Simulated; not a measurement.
Reactions of `CC[Si]CC`.

Calculated with an electronic-structure code (gas phase, PBE0-D4/def2-TZVP geometries, no zero-point term in ΔE). CCSD(T)/CBS adds triple-zeta CCSD(T) − MP2 to the extrapolated MP2 energy (def2 sets, frozen cores). DFT in def2-TZVPP. Elements past krypton have def2 core potentials. For Ge, Sb outer-core shells are correlated without core-valence functions, which leaves a few kJ/mol of doubt a bond. Scalar relativity is left out up to krypton. One conformer a species, not always the lowest.

| reaction | B2PLYP (kcal/mol) | HF/CBS(def2) (kcal/mol) | ωB97X-V (kcal/mol) | MP2/CBS(def2) (kcal/mol) |
| --- | --- | --- | --- | --- |
| `CC[Si]CC` + `[SiH3][O][AlH][O][SiH3]` → `CC[Si]O[SiH3]` + `C[CH2][AlH][O][SiH3]` | 3.4 | 4.3 | 2.8 | 4.4 |
| `CC[Si]CC` + `C[NH][Al]([Cl])[Cl]` → `CC[N](C)[Al]([Cl])[Cl]` + `CC[SiH]` | 12.5 | 11.2 | 11.9 | 13.7 |
| `CC[Si]CC` + `[NH2][Al]([OH])[OH]` → `CC[Si]N` + `C[CH2][Al]([OH])[OH]` | -10.3 | -8.4 | -9.8 | -8.7 |
| `CC[Si]CC` + `CCC(C)CC` → `CC[SiH]` + `CCC(C)(CC)CC` | 8.0 | 8.5 | 6.1 | 5.9 |
| `CC[Si]CC` + `OC[BH][AlH2]` → `CC[Si]O` + `CCC[BH][AlH2]` | -50.9 | -50.3 | -49.9 | -52.4 |
| `CC[Si]CC` + `CN[SiH3]` → `CC[Si]C` + `CCN[SiH3]` | -5.7 | -6.6 | -5.4 | -5.1 |
| `CC[Si]CC` + `SB(S)Cl` → `CC[Si]Cl` + `CCB(S)S` | -19.6 | -21.1 | -19.2 | -19.0 |
| `CC[Si]CC` + `S[SiH2][GeH3]` → `CS[SiH2][GeH3]` + `CC[Si]C` | -0.8 | -0.6 | -0.5 | -0.8 |
| `CC[Si]CC` + `Cl[SiH2][SbH2]` → `CC[Si]Cl` + `CC[SiH2][SbH2]` | -14.0 | -13.2 | -13.4 | -13.5 |
| `CC[Si]CC` + `C[S][GeH2][Cl]` → `CC[Si]SC` + `C[CH2][GeH2][Cl]` | -16.9 | -14.4 | -15.6 | -17.5 |

(1) Give the CCSD(T)/CBS values in the same order. (Best estimate.)

Largest T1 diagnostic: 0.014, for `CC[Si]SC`.

Results:

(1) The calculation gave: 3.9, 12.7, -8.7, 6.0, -50.6, -5.3, -19.1, -0.5, -13.3, -16.8 kcal/mol.

Wall times of runs on species here (6 to 26 atoms): PBE0-D4/def2-TZVPP single point (28 runs), 1.4 to 10 s each on 2 to 6 threads, plus one NVIDIA H100 GPU for 3 of the runs; PBE0-D4/def2-TZVP vibrational analysis (24 runs), 47 s to 5 min each on 2 to 4 threads. They ran on various AMD EPYC, Arm Neoverse and Intel Xeon processors (where recorded). Some hosts and some GPUs were shared with other jobs. The program was a development build.
